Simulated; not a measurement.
CoCl tetraazaporphyrin (C₁₆H₈ClCoN₈). Total charge 0; singlet. Geometry PBE-D4/def2-SVP.

```
atom   x (Å)   y (Å)   z (Å)
  C1   1.572  -2.010  -3.317
  C2   1.679  -0.724  -3.764
  C3   1.131   0.131  -2.722
  N4   1.100   1.451  -2.830
  C5   0.598   2.207  -1.865
  C6   0.554   3.658  -1.955
  C7  -0.002   4.109  -0.792
  C8  -0.300   2.935   0.014
  N9  -0.836   3.022   1.222
 C10  -1.097   1.937   1.937
 C11  -1.685   2.002   3.266
 C12  -1.794   0.716   3.712
 C13  -1.274  -0.141   2.658
 N14  -1.217  -1.459   2.777
 C15  -0.736  -2.217   1.803
 C16  -0.658  -3.666   1.908
 C17  -0.102  -4.116   0.746
 C18   0.163  -2.945  -0.076
 N19   0.724  -3.030  -1.273
 C20   0.957  -1.947  -2.000
 N21   0.670  -0.635  -1.665
 N22  -0.254  -1.797   0.575
 N23  -0.878   0.620   1.571
 N24   0.049   1.782  -0.668
 H25   1.864  -2.950  -3.796
 H26   2.083  -0.336  -4.705
 H27   0.916   4.215  -2.827
 H28  -0.214   5.131  -0.462
 H29  -1.963   2.943   3.751
 H30  -2.186   0.328   4.659
 H31  -1.004  -4.221   2.787
 H32   0.128  -5.138   0.423
Co33   0.016   0.001   0.007
Cl34   1.995   0.142   0.899
```

The 6-31G sets use Cartesian d functions. B3LYP takes the VWN-RPA correlation. Single mean-field runs in def2-TZVP are fitted with def2-universal-jkfit. The restricted singlet is unstable towards broken spin symmetry in Hartree–Fock (as tested in another run); at LDA (SPW92)/def2-TZVP, PBE-D4/def2-TZVP, r2SCAN-D4/def2-TZVP, B3LYP-D4/6-31G and others this wasn't settled.

**Question.** Estimate the orbital energies around the gap (eV) with LDA (SPW92)/def2-TZVP, PBE-D4/def2-TZVP, r2SCAN-D4/def2-TZVP, B3LYP-D4/6-31G, PBE0-D4/def2-TZVP.

**Answer.** 
```csv
orbital,LDA (SPW92)/def2-TZVP,PBE-D4/def2-TZVP,r2SCAN-D4/def2-TZVP,B3LYP-D4/6-31G,PBE0-D4/def2-TZVP
HOMO−9,-7.18,-6.94,-7.31,-7.93,-8.53
HOMO−8,-7.12,-6.94,-7.31,-7.93,-8.36
HOMO−7,-7.12,-6.91,-7.10,-7.58,-7.90
HOMO−6,-7.03,-6.79,-7.00,-7.40,-7.90
HOMO−5,-6.68,-6.46,-6.67,-7.29,-7.79
HOMO−4,-6.68,-6.46,-6.67,-7.23,-7.59
HOMO−3,-6.14,-5.97,-6.41,-7.23,-7.59
HOMO−2,-6.10,-5.83,-6.06,-7.06,-7.56
HOMO−1,-5.83,-5.65,-6.06,-7.06,-7.56
HOMO,-5.83,-5.65,-5.90,-6.25,-6.31
LUMO,-4.95,-4.63,-4.48,-3.41,-3.43
LUMO+1,-4.20,-3.94,-3.94,-3.41,-3.43
LUMO+2,-4.20,-3.93,-3.94,-3.41,-3.41
LUMO+3,-3.28,-2.97,-2.75,-1.67,-1.68
LUMO+4,-2.84,-2.57,-2.48,-1.47,-1.48
LUMO+5,-1.08,-0.79,-0.55,0.20,0.29
```

Timing: 5 timed runs behind this (inputs of 34 atoms) took 9 to 12 s of wall time each (median 10 s), on one NVIDIA H100 GPU, with 2 threads of AMD EPYC 7R13. Of these: B3LYP-D4/6-31G single point, 9 s; PBE0-D4/def2-TZVP single point, 10 s; PBE-D4/def2-TZVP single point, 11 s; r2SCAN-D4/def2-TZVP single point, 12 s. Launch command: `dft run in.yaml --threads 2 --pin off --events-out ev --progress --plain --max-ram 32768MiB --backend cuda --devices 0, --max-vram 18GiB`. The times give a sense of scale, and aren't a controlled comparison. The hosts and some GPUs were shared, so the times are rough. The program was a development build.
